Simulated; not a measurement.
Am III, 93 electrons, occupied as [Rn] 5f7 (the NIST ground configuration).

Method: scalar-relativistic Kohn-Sham, r2SCAN, spin-polarised, spherical densities, finite nucleus; open shells are filled with parallel spins first (spin-orbit coupling, left out, can overturn this in heavy ions); meta-GGA in the generalised Kohn-Sham scheme; Fermi nuclear charge, rms radius 5.9048 fm; computed with a radial shooting solver on a logarithmic mesh with Libxc functionals.

Energy parts (hartree):
total: -30369.3233
kinetic: 36163.6626
electron-nucleus: -77246.6171
Hartree: 11214.2433
exchange-correlation: -500.6121

Orbitals (lengths in bohr, moments of r in powers of bohr; <r^-3> diverges for s and p1/2; r(max) is where P^2 peaks; r(90%) holds 90 % of the orbital's charge):
| orbital | occ. | eigenvalue (hartree) | r(90%) | <r> | r(max) | <r^-3> |
|---|---|---|---|---|---|---|
| 1s up | 1 | -4613.903 | 0.0242 | 0.01301 | 0.007661 | - |
| 1s down | 1 | -4613.904 | 0.0242 | 0.01301 | 0.007661 | - |
| 2s up | 1 | -875.1828 | 0.0854 | 0.05458 | 0.04594 | - |
| 2s down | 1 | -875.1833 | 0.0854 | 0.05458 | 0.04594 | - |
| 2p up | 3 | -719.1139 | 0.0840 | 0.05131 | 0.03961 | 54530 |
| 2p down | 3 | -719.1140 | 0.0840 | 0.05131 | 0.03961 | 54530 |
| 3s up | 1 | -224.1584 | 0.207 | 0.1408 | 0.1302 | - |
| 3s down | 1 | -224.1199 | 0.207 | 0.1408 | 0.1302 | - |
| 3p up | 3 | -181.0204 | 0.218 | 0.1458 | 0.1338 | 13420 |
| 3p down | 3 | -180.9800 | 0.218 | 0.1458 | 0.1338 | 13430 |
| 3d up | 5 | -145.2333 | 0.206 | 0.1329 | 0.1097 | 1443 |
| 3d down | 5 | -145.2028 | 0.206 | 0.1329 | 0.1096 | 1444 |
| 4s up | 1 | -58.81762 | 0.434 | 0.3039 | 0.2896 | - |
| 4s down | 1 | -58.79958 | 0.434 | 0.3040 | 0.2896 | - |
| 4p up | 3 | -44.69301 | 0.474 | 0.3284 | 0.3107 | 3592 |
| 4p down | 3 | -44.68155 | 0.474 | 0.3285 | 0.3108 | 3589 |
| 4d up | 5 | -31.01742 | 0.503 | 0.3403 | 0.3136 | 354.9 |
| 4d down | 5 | -31.00313 | 0.503 | 0.3404 | 0.3137 | 354.5 |
| 4f up | 7 | -16.78835 | 0.515 | 0.3340 | 0.2713 | 80.22 |
| 4f down | 7 | -16.75681 | 0.515 | 0.3339 | 0.2715 | 80.17 |
| 5s up | 1 | -13.63776 | 0.887 | 0.6296 | 0.5989 | - |
| 5s down | 1 | -13.52840 | 0.883 | 0.6269 | 0.5971 | - |
| 5p up | 3 | -9.24339 | 1.01 | 0.7095 | 0.6662 | 861.7 |
| 5p down | 3 | -9.08815 | 1.00 | 0.7058 | 0.6636 | 877.1 |
| 5d up | 5 | -4.71691 | 1.20 | 0.8272 | 0.7483 | 70.56 |
| 5d down | 5 | -4.52212 | 1.20 | 0.8233 | 0.7447 | 72.01 |
| 5f up | 7 | -0.64061 | 2.09 | 1.294 | 0.9559 | 7.460 |
| 5f down | 0 | -0.44945 | 2.28 | 1.374 | 0.9562 | 7.042 |
| 6s up | 1 | -2.46120 | 1.97 | 1.385 | 1.268 | - |
| 6s down | 1 | -2.29247 | 2.02 | 1.413 | 1.279 | - |
| 6p up | 3 | -1.40364 | 2.47 | 1.712 | 1.522 | 138.1 |
| 6p down | 3 | -1.28751 | 2.55 | 1.760 | 1.546 | 125.6 |

The highest occupied level is 5f up at -17.432 eV. The electron density at the nucleus is 8.749e+06 e/bohr^3 (large components only). Spin moment in Bohr magnetons: 7. The density falls to 0.001 e/bohr^3 at r = 3.65 bohr. The spin density at the nucleus is -9.5 e/bohr^3 (1s 0.1, 2s -1.4, 3s -30.7, 4s 39.5, 5s -130.1, 6s 113.2). Summed over all electrons, <r^2> = 55.66 bohr^2, which gives a Langevin (diamagnetic) susceptibility term of -44.1 x 10^-6 cm^3/mol. For comparison, the ionisation energy in NIST's Atomic Spectra Database is 21.7 eV (semi-empirical). In exact Kohn-Sham theory the highest level is minus the ionisation energy, but local and semilocal functionals leave it too shallow, through self-interaction and a potential that decays too fast; potentials with the right tail come closer.

The run behind this took 0.3 s (wall time) on one thread (processor not recorded).
